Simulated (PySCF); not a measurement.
C4H10N, SMILES CC[N]CC, multiplicity 2.

Geometry: TPSSh-D3(BJ)/def2-SVP. The isomer is the one that the SMILES or the coordinates give; other isomers of the formula were not compared. The values are those of a single conformer.

These are PySCF with TPSSh-D3(BJ)/def2-SVP values and carry that method's errors.

No scaling factor is applied to the harmonic values.

Computed harmonic wavenumbers and intensities:
```json
[
 {"mode": "1", "ν (cm⁻¹)": "24", "IR (km/mol)": "0.0", "moving atoms (share of kinetic energy)": "H 64 %, C 36 %"},
 {"mode": "2", "ν (cm⁻¹)": "71", "IR (km/mol)": "3.1", "moving atoms (share of kinetic energy)": "N 59 %, C 21 %, H 20 %"},
 {"mode": "3", "ν (cm⁻¹)": "190", "IR (km/mol)": "0.3", "moving atoms (share of kinetic energy)": "C 47 %, H 33 %, N 20 %"},
 {"mode": "4", "ν (cm⁻¹)": "236", "IR (km/mol)": "0.0", "moving atoms (share of kinetic energy)": "H 89 %, C 11 %"},
 {"mode": "5", "ν (cm⁻¹)": "237", "IR (km/mol)": "2.0", "moving atoms (share of kinetic energy)": "H 84 %, N 10 %"},
 {"mode": "6", "ν (cm⁻¹)": "422", "IR (km/mol)": "6.7", "moving atoms (share of kinetic energy)": "C 51 %, H 34 %, N 14 %"},
 {"mode": "7", "ν (cm⁻¹)": "438", "IR (km/mol)": "0.1", "moving atoms (share of kinetic energy)": "C 66 %, H 24 %, N 10 %"},
 {"mode": "8", "ν (cm⁻¹)": "710", "IR (km/mol)": "0.7", "moving atoms (share of kinetic energy)": "H 83 %, C 14 %"},
 {"mode": "9", "ν (cm⁻¹)": "743", "IR (km/mol)": "0.0", "moving atoms (share of kinetic energy)": "H 85 %, C 15 %"},
 {"mode": "10", "ν (cm⁻¹)": "853", "IR (km/mol)": "1.0", "moving atoms (share of kinetic energy)": "H 44 %, C 30 %, N 26 %"},
 {"mode": "11", "ν (cm⁻¹)": "954", "IR (km/mol)": "0.2", "moving atoms (share of kinetic energy)": "C 45 %, H 44 %, N 11 %"},
 {"mode": "12", "ν (cm⁻¹)": "1008", "IR (km/mol)": "10.3", "moving atoms (share of kinetic energy)": "H 78 %, C 19 %"},
 {"mode": "13", "ν (cm⁻¹)": "1057", "IR (km/mol)": "0.0", "moving atoms (share of kinetic energy)": "H 74 %, C 26 %"},
 {"mode": "14", "ν (cm⁻¹)": "1060", "IR (km/mol)": "3.8", "moving atoms (share of kinetic energy)": "C 56 %, H 32 %, N 12 %"},
 {"mode": "15", "ν (cm⁻¹)": "1081", "IR (km/mol)": "0.4", "moving atoms (share of kinetic energy)": "C 50 %, H 47 %"},
 {"mode": "16", "ν (cm⁻¹)": "1141", "IR (km/mol)": "7.9", "moving atoms (share of kinetic energy)": "N 48 %, H 28 %, C 24 %"},
 {"mode": "17", "ν (cm⁻¹)": "1150", "IR (km/mol)": "4.1", "moving atoms (share of kinetic energy)": "C 50 %, H 39 %, N 11 %"},
 {"mode": "18", "ν (cm⁻¹)": "1263", "IR (km/mol)": "0.0", "moving atoms (share of kinetic energy)": "H 85 %, C 15 %"},
 {"mode": "19", "ν (cm⁻¹)": "1270", "IR (km/mol)": "2.1", "moving atoms (share of kinetic energy)": "H 83 %, C 17 %"},
 {"mode": "20", "ν (cm⁻¹)": "1350", "IR (km/mol)": "46.6", "moving atoms (share of kinetic energy)": "H 63 %, C 34 %"},
 {"mode": "21", "ν (cm⁻¹)": "1380", "IR (km/mol)": "3.3", "moving atoms (share of kinetic energy)": "H 75 %, C 24 %"},
 {"mode": "22", "ν (cm⁻¹)": "1403", "IR (km/mol)": "4.2", "moving atoms (share of kinetic energy)": "H 79 %, C 21 %"},
 {"mode": "23", "ν (cm⁻¹)": "1417", "IR (km/mol)": "10.4", "moving atoms (share of kinetic energy)": "H 75 %, C 24 %"},
 {"mode": "24", "ν (cm⁻¹)": "1425", "IR (km/mol)": "11.7", "moving atoms (share of kinetic energy)": "H 87 %, C 12 %"},
 {"mode": "25", "ν (cm⁻¹)": "1437", "IR (km/mol)": "0.6", "moving atoms (share of kinetic energy)": "H 85 %, C 15 %"},
 {"mode": "26", "ν (cm⁻¹)": "1481", "IR (km/mol)": "0.1", "moving atoms (share of kinetic energy)": "H 97 %"},
 {"mode": "27", "ν (cm⁻¹)": "1481", "IR (km/mol)": "10.9", "moving atoms (share of kinetic energy)": "H 97 %"},
 {"mode": "28", "ν (cm⁻¹)": "1494", "IR (km/mol)": "1.9", "moving atoms (share of kinetic energy)": "H 96 %"},
 {"mode": "29", "ν (cm⁻¹)": "1495", "IR (km/mol)": "5.9", "moving atoms (share of kinetic energy)": "H 96 %"},
 {"mode": "30", "ν (cm⁻¹)": "2922", "IR (km/mol)": "0.5", "moving atoms (share of kinetic energy)": "H 95 %"},
 {"mode": "31", "ν (cm⁻¹)": "2931", "IR (km/mol)": "69.9", "moving atoms (share of kinetic energy)": "H 95 %"},
 {"mode": "32", "ν (cm⁻¹)": "2952", "IR (km/mol)": "0.0", "moving atoms (share of kinetic energy)": "H 91 %, C 9 %"},
 {"mode": "33", "ν (cm⁻¹)": "2960", "IR (km/mol)": "73.0", "moving atoms (share of kinetic energy)": "H 91 %, C 9 %"},
 {"mode": "34", "ν (cm⁻¹)": "3038", "IR (km/mol)": "45.0", "moving atoms (share of kinetic energy)": "H 97 %"},
 {"mode": "35", "ν (cm⁻¹)": "3039", "IR (km/mol)": "6.0", "moving atoms (share of kinetic energy)": "H 97 %"},
 {"mode": "36", "ν (cm⁻¹)": "3126", "IR (km/mol)": "17.2", "moving atoms (share of kinetic energy)": "H 91 %, C 9 %"},
 {"mode": "37", "ν (cm⁻¹)": "3126", "IR (km/mol)": "33.5", "moving atoms (share of kinetic energy)": "H 91 %, C 9 %"},
 {"mode": "38", "ν (cm⁻¹)": "3131", "IR (km/mol)": "0.0", "moving atoms (share of kinetic energy)": "H 90 %, C 10 %"},
 {"mode": "39", "ν (cm⁻¹)": "3131", "IR (km/mol)": "46.6", "moving atoms (share of kinetic energy)": "H 90 %, C 10 %"}
]
```
